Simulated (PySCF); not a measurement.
3,4-difluoro-2H-oxete (C₃H₂F₂O), SMILES FC1=C(CO1)F. Heavy atoms are numbered as in [F:1][C:2]1=[C:3]([F:4])[O:5][CH2:6]1. Hydrogens are named by the atom that carries them.

Geometry: B3LYP-D3(BJ)/def2-SVP.

These are M06-2X/def2-TZVP run with PySCF values and carry that method's errors.

Atomic charges (e), one atom of each kind:

| atom | IAO | Mulliken | Löwdin |
|---|---|---|---|
| F1 | -0.25 | -0.18 | 0.20 |
| C2 | 0.14 | 0.04 | -0.32 |
| C3 | 0.45 | 0.34 | -0.40 |
| F4 | -0.23 | -0.15 | 0.24 |
| O5 | -0.39 | -0.28 | 0.21 |
| C6 (CH2) | -0.05 | -0.06 | -0.19 |
| H on C6 | 0.16 | 0.15 | 0.13 |

Computed Mayer and Wiberg (Löwdin basis) orders of the bonds:
```json
[
 {"bond": "F1–C2", "Mayer": "1.05", "Wiberg": "1.79"},
 {"bond": "C2–C3", "Mayer": "1.81", "Wiberg": "1.84"},
 {"bond": "C3–F4", "Mayer": "1.11", "Wiberg": "1.86"},
 {"bond": "C3–O5", "Mayer": "1.06", "Wiberg": "1.52"},
 {"bond": "C2–C6", "Mayer": "1.05", "Wiberg": "1.18"},
 {"bond": "O5–C6", "Mayer": "0.91", "Wiberg": "1.26"}
]
```
